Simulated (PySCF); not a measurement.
Precursor series Ti OCH3-SH. Isolated molecules, 0 K electronic values unless said otherwise. One relaxed conformer stands for each flexible species; it need not be the lowest.

The numbers are results of PBE-D3(BJ)/def2-TZVP // BP86-D3(BJ)/def2-SVP (PySCF), not measurements. 

```tsv
species	LUMO (eV)	HOMO–LUMO gap (eV)	charge on the central atom (Mulliken) (e)	charge on the central atom (meta-Löwdin) (e)
0 of 4 OCH3 replaced by SH ([Ti(OCH3)4])	-1.78	[?]	1.34	1.27
2 of 4 OCH3 replaced by SH ([Ti(OCH3)2(SH)2])	-2.78	3.01	[?]	1.09
3 of 4 OCH3 replaced by SH	[?]	2.82	0.87	1.00
4 of 4 OCH3 replaced by SH ([Ti(SH)4])	[?]	2.80	0.62	0.90
```

Task: What belongs in the gaps?

Result: 
- 0 of 4 OCH3 replaced by SH ([Ti(OCH3)4]), HOMO–LUMO gap (eV): 4.24
- 2 of 4 OCH3 replaced by SH ([Ti(OCH3)2(SH)2]), charge on the central atom (Mulliken) (e): 1.06
- 3 of 4 OCH3 replaced by SH, LUMO (eV): -3.43
- 4 of 4 OCH3 replaced by SH ([Ti(SH)4]), LUMO (eV): -3.92
